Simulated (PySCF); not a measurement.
**Continuum solvent and chemical shifts**

Atoms are numbered as in `[CH:1]#[C:2][c:3]1[p:4][cH:5][c:6]([CH:7]2[CH2:8][CH2:9]2)[s:10]1`. Each H is labelled by its parent atom. Ha(C8), Ha(C9) are cis to C6 on the ring; Hb(C8), Hb(C9) are trans to C6 on the ring.

GIAO PBE0/pcSseg-1 in PySCF on one PBE0-D3(BJ)/def2-SVP conformer, non-relativistic, equivalent nuclei averaged. Solvents enter as an IEF-PCM continuum (cyclohexane with ε = 2.0, chloroform with ε = 4.7) around the gas-phase geometry. Shifts are referred to TMS, CS2 computed in the same medium.

Gas phase, δ in ppm: C6 170.6, C3 160.4, C5 138.4, C1 100.9, C2 80.5, C8/C9 16.9, C7 13.8, S10 367.7, H(C5) 7.02, H(C1) 4.25, H(C7) 1.94, Hb(C8)/Hb(C9) 1.22, Ha(C8)/Ha(C9) 0.89. Dipole moment 2.58 D.

Question: How does each δ change in the continuum?

Answer: 
| atoms | environment | Δδ, cyclohexane | Δδ, chloroform |
| --- | --- | --- | --- |
| C6 | substituted aromatic carbon next to the ring sulfur | +2.0 | +3.7 |
| C3 | substituted aromatic carbon next to the ring sulfur | -0.3 | -0.5 |
| C5 | aromatic CH | +1.1 | +2.2 |
| C1 | terminal alkyne carbon | +0.4 | +0.9 |
| C2 | alkyne carbon | +0.5 | +0.9 |
| C8/C9 | three-membered-ring carbon | +0.5 | +1.0 |
| C7 | three-membered-ring carbon | +0.5 | +0.9 |
| S10 | aromatic ring sulfur | +0.6 | +1.4 |
| H(C5) | hydrogen on an aromatic CH | +0.13 | +0.25 |
| H(C1) | hydrogen on a terminal alkyne carbon | +0.17 | +0.32 |
| H(C7) | hydrogen on a three-membered-ring carbon | +0.11 | +0.21 |
| Hb(C8)/Hb(C9) | hydrogen on a three-membered-ring carbon | +0.08 | +0.14 |
| Ha(C8)/Ha(C9) | hydrogen on a three-membered-ring carbon | +0.05 | +0.10 |

Changes are relative to the gas phase. The dipole moment becomes 2.97 D in cyclohexane, 3.31 D in chloroform.

Question: Which of the listed nuclei move most (in ppm), and what does the model miss?

Answer: C6 (substituted aromatic carbon next to the ring sulfur, +3.7 ppm) in chloroform. A continuum only polarises the solute; specific hydrogen bonds, the anisotropy of aromatic solvents and changes of geometry or conformer are outside it.

Cost: 3 timed runs behind this (PBE0/pcSseg-1 NMR shielding; inputs of 17 atoms) took 34 to 41 s of wall time each, on one thread of Arm Neoverse V2. The hosts were shared with other jobs, which can slow a run.
